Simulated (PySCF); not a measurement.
## How a change of structure moves an absorption spectrum

Method used: TDDFT B3LYP/def2-SVPD, vertical, gas phase, core orbitals frozen in the response (PySCF). Geometries: GFN2-xTB; one conformer of each isolated species. Triplets are in the Tamm–Dancoff approximation.

Parent: `Cn1ccpc1`, with lowest singlet excitation energy 5.45 eV, S1–T1 gap 1.79 eV, lowest triplet energy 3.66 eV, LUMO energy -0.27 eV. Its spectrum: 228 nm (f 0.006); 226 nm (f 0.096); 223 nm (f 0.013); 204 nm (f 0.007); 202 nm (f 0.001).

(1) Give the shifts from the parent for: H replaced by CH3 (`Cc1cn(C)cp1`); H replaced by ethynyl (`C#Cc1cn(C)cp1`); H replaced by C2H5 (`CCc1cn(C)cp1`); H replaced by CN (`Cn1cpc(C#N)c1`).

Results:

(1) 

| change | SMILES | Δ S1 (eV) | Δ S1−T1 (eV) | Δ T1 (eV) | Δ LUMO (eV) |
| --- | --- | --- | --- | --- | --- |
| H replaced by CH3 | Cc1cn(C)cp1 | -0.12 | -0.06 | -0.06 | 0.00 |
| H replaced by ethynyl | C#Cc1cn(C)cp1 | -0.57 | -0.50 | -0.08 | -0.43 |
| H replaced by C2H5 | CCc1cn(C)cp1 | -0.13 | -0.10 | -0.03 | +0.01 |
| H replaced by CN | Cn1cpc(C#N)c1 | -0.39 | -0.33 | -0.06 | -0.98 |

S1 falls most with H replaced by ethynyl (-0.57 eV); all changes lower it. S1 is simply the lowest singlet of each species and needn't be the same kind of state throughout.

Run times: 5 timed runs behind this (TDDFT B3LYP/def2-SVPD; inputs of 12 to 18 atoms) needed 28 s to 2.1 min of wall time each (median 31 s), on one thread of Arm Neoverse V1 or Arm Neoverse V2 (where recorded). Some hosts were shared, so the times are rough.
